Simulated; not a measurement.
Eu III, 61 electrons, occupied as [Xe] 4f7. All-electron calculation, Dirac Kohn-Sham, PBE, spin-unpolarised, spherical densities, point nucleus; open shells fill j = l - 1/2 first. Program: a radial shooting solver on a logarithmic mesh with Libxc functionals.

X-ray form factor f0, the Fourier transform of the density (f0(0) = 61):

| sin(theta)/lambda (1/angstrom) | f0 (electrons) |
|---|---|
| 0.05 | 60.274 |
| 0.1 | 58.249 |
| 0.15 | 55.305 |
| 0.2 | 51.898 |
| 0.25 | 48.412 |
| 0.3 | 45.097 |
| 0.4 | 39.351 |
| 0.5 | 34.718 |
| 0.6 | 30.873 |
| 0.8 | 24.817 |
| 1 | 20.596 |
| 1.25 | 17.255 |
| 1.5 | 15.014 |
| 2 | 11.344 |

The calculation behind this took 0.18 s of wall time on one thread (processor not recorded).
